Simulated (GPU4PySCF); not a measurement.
azobenzene (C12H10N2), SMILES c1ccc(/N=N/c2ccccc2)cc1.

Geometry: B3LYP-D3(BJ)/def2-TZVP. Other conformers were not sampled.

Two levels are set side by side: TDDFT-PBE/def2-SVPD (GPU4PySCF) and TDDFT-LC-ωPBE/def2-SVPD (GPU4PySCF). Vertical, same geometry. The lowest singlet is HOMO→LUMO 100 % with PBE and HOMO−1→LUMO 91 % with the other functional; states are paired by order. Differences are taken from unrounded values.

```
quantity                               TDDFT-PBE
-------------------------------------  ---------
lowest singlet excitation (eV)              2.12
lowest triplet excitation (TDA) (eV)        1.58
first bright state (f over 0.05) (eV)       3.48
its oscillator strength                     0.52
```

These are the TDDFT-PBE values. What does TDDFT-LC-ωPBE give? (Estimate from the structure and the level; the computed values follow.)


| quantity | TDDFT-LC-ωPBE | TDDFT-PBE minus TDDFT-LC-ωPBE |
|---|---|---|
| lowest singlet excitation (eV) | 2.72 | -0.60 |
| lowest triplet excitation (TDA) (eV) | 1.89 | -0.31 |
| first bright state (f over 0.05) (eV) | 4.35 | -0.87 |
| its oscillator strength | 0.82 | -0.30 |

Functionals without exact exchange tend to place singlet excitations lower, as here. Differences between two approximate levels are no errors against the true value.
